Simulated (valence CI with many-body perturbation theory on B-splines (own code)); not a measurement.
# Cm LXVI: what each term of the Hamiltonian does

Computed by relativistic CI+MBPT: three valence electrons over a frozen Dirac-Fock core [Ar] 3d10, a basis of 11 s, 11 p, 9 d, 7 f, 5 g, 2 h, 1 i functions for each j, with the one-electron correlation potential Σ1, the two-electron term Σ2, the three-electron term Σ3, Breit, model QED; selected CI, second order for the rest (own B-spline code, finite nucleus).

The last digits are not significant, and no measured levels were compared; by estimate large intervals hold to a few tenths of a per cent, small ones and those within an open d or f shell to about a per cent.

Each rung adds one term. CI alone is the Dirac-Coulomb CI over the frozen core; QED comes last and gives the full result, which names the levels. Energies are above (4s^2 4p1/2) J=1/2 on the same rung, in Ry.

Levels are named by their leading jj configuration (3d3/2^4 stands for four electrons in 3d with j = 3/2), which in mixed levels can hold well under half, so a name can repeat and another be missing. Letters in brackets count levels of one name in rising energy.

```csv
Level,CI alone
(4s 4p1/2^2) J=1/2,11.812
(4s^2 4p3/2) J=3/2,29.579
(4s 4p1/2 4p3/2) J=3/2 [a],39.810
(4s 4p1/2 4p3/2) J=5/2,40.796
(4s 4p1/2 4p3/2) J=3/2 [b],42.061
(4s 4p1/2 4p3/2) J=1/2,42.274
(4s^2 4d3/2) J=3/2,47.721
(4s^2 4d5/2) J=5/2,53.493
(4p1/2^2 4p3/2) J=3/2,53.806
(4s 4p1/2 4d3/2) J=3/2 [a],56.987
(4s 4p1/2 4d3/2) J=5/2,57.921
(4s 4p1/2 4d3/2) J=1/2,59.361
(4s 4p1/2 4d3/2) J=3/2 [b],59.632
(4s 4p1/2 4d5/2) J=5/2 [a],63.861
(4s 4p1/2 4d5/2) J=7/2,64.617
(4s 4p1/2 4d5/2) J=5/2 [b],65.243
```

(1) What do these energies become with core correlation, Breit and QED?

(2) How does the ionisation energy move along the ladder, and which term matters most?

Results:

(1) (4s 4p1/2^2) J=1/2 11.766 (-0.0457); (4s^2 4p3/2) J=3/2 29.333 (-0.2451); (4s 4p1/2 4p3/2) J=3/2 [a] 39.561 (-0.2482); (4s 4p1/2 4p3/2) J=5/2 40.506 (-0.2902); (4s 4p1/2 4p3/2) J=3/2 [b] 41.735 (-0.3264); (4s 4p1/2 4p3/2) J=1/2 41.925 (-0.3485); (4s^2 4d3/2) J=3/2 47.263 (-0.4577); (4s^2 4d5/2) J=5/2 52.979 (-0.5130); (4p1/2^2 4p3/2) J=3/2 53.424 (-0.3824); (4s 4p1/2 4d3/2) J=3/2 [a] 56.587 (-0.3997); (4s 4p1/2 4d3/2) J=5/2 57.485 (-0.4360); (4s 4p1/2 4d3/2) J=1/2 58.869 (-0.4919); (4s 4p1/2 4d3/2) J=3/2 [b] 59.133 (-0.4994); (4s 4p1/2 4d5/2) J=5/2 [a] 63.346 (-0.5145); (4s 4p1/2 4d5/2) J=7/2 64.066 (-0.5513); (4s 4p1/2 4d5/2) J=5/2 [b] 64.694 (-0.5496).

(2) CI alone 4890.8, + Σ1 4893.2, + Σ2 4893.3, + Σ3 4893.3, + Breit 4884.6, + QED 4884.1 eV. The largest step is Breit, -8.7 eV. NIST lists 4880 ± 30 eV (theoretical).

Cost: the calculation behind this took 1.9 min (wall time) on one thread of AMD EPYC 7B13 (Zen 3). The host was shared with other jobs.
